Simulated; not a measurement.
Species: U2+. Configuration: [Rn] 5f4. All-electron calculation, Dirac Kohn-Sham, PBE, spin-unpolarised, spherical densities, point nucleus; open shells fill j = l - 1/2 first. Program: a radial shooting solver on a logarithmic mesh with Libxc functionals.

Normalised radial functions P(r) = r R(r) (large component), r in bohr:

r,6d3/2
0.003108,0.0002
0.004246,0.0005
0.005847,0.0010
0.007988,0.0022
0.011,0.0046
0.01503,0.0095
0.02053,0.0189
0.02827,0.0362
0.03863,0.0634
0.0532,0.0999
0.07267,0.1298
0.1001,0.1222
0.1367,0.0433
0.1868,-0.0935
0.2572,-0.1871
0.3514,-0.1039
0.4839,0.1368
0.6611,0.2952
0.9105,0.1612
1.244,-0.1983
1.699,-0.5362
2.34,-0.6619
3.197,-0.5501
4.403,-0.3160
6.015,-0.1159
8.283,-0.0221
11.32,-0.0020

6d3/2 (empty): eigenvalue -13.294 eV, 3 radial nodes at r = 0.152, 0.408, 1.06 bohr, <r> = 2.82 bohr, 90 % of the charge inside 4.23 bohr.

The run behind this needed 0.29 s on one thread (processor not recorded).
